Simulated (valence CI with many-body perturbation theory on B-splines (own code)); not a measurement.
# Questions on Og86+

Calculated by configuration interaction combined with many-body perturbation theory (CI+MBPT): four valence electrons over a frozen Dirac-Fock core [Ar] 3d10, radial functions for each j: 11 s, 11 p, 10 d, 8 f, 5 g, 2 h, with the one-electron correlation potential Σ1, the two-electron term Σ2, the three-electron term Σ3, Breit, model QED; selected CI, second order for the rest, scaled by the run's own slope (own B-spline code, finite nucleus).

The last digits are not significant, and no measured levels were compared; by estimate large intervals hold to a few tenths of a per cent, small ones and those within an open d or f shell to about a per cent. Among the levels kept, up to 260 cm⁻¹ of a level comes from second order outside the variational space, and about a tenth of that is noise between levels of different J, which matters for small intervals. The list stops below the first excitations out of the core. The start configuration was taken from a lighter ion of the sequence.

Levels are named by their leading jj configuration (3d3/2^4 stands for four electrons in 3d with j = 3/2), which in mixed levels can hold well under half, so a name can repeat and another be missing.

Rates and lifetimes use the calculated energies. Strong lines usually hold to 10 to 20 %, long lifetimes can be off by a factor of two.

Problem. What is the ground level?

Solution. (4s^2 4p1/2^2) J=0, composition 67 % 4s2 4p2 3P + 33 % 4s2 4p2 1S.

Problem. How well does LS coupling describe the low levels?

Solution. Among the lowest 20 levels the leading LS term, summed over configurations, holds 51 % on average. For single configurations the figures are 50 % in LS and 99 % in jj coupling. Terms mix most in the J = 2 level at 16975 × 10³ cm⁻¹, where the leading one holds 26 %.

Problem. What is the ionisation energy?

Solution. 9008.1 eV.

Problem. Where does the other parity begin?

Solution. At (4s 4p1/2^2 4p3/2) J=2, 12362 × 10³ cm⁻¹.

Problem. Name the longest-lived excited levels whose lifetime is computed, and their main decay.

Solution. (4s^2 4p1/2 4p3/2) J=2 at 10625 × 10³ cm⁻¹ lives 226 ps, mostly by E2 to (4s^2 4p1/2^2) J=0; (4s^2 4p1/2 4p3/2) J=1 at 10570 × 10³ cm⁻¹ lives 90.9 ps, mostly by M1 to (4s^2 4p1/2^2) J=0.

Timing: the calculation behind this took 67 s of wall time on one thread of AMD EPYC 9R45 (Zen 5). The host was shared, so the time is rough.
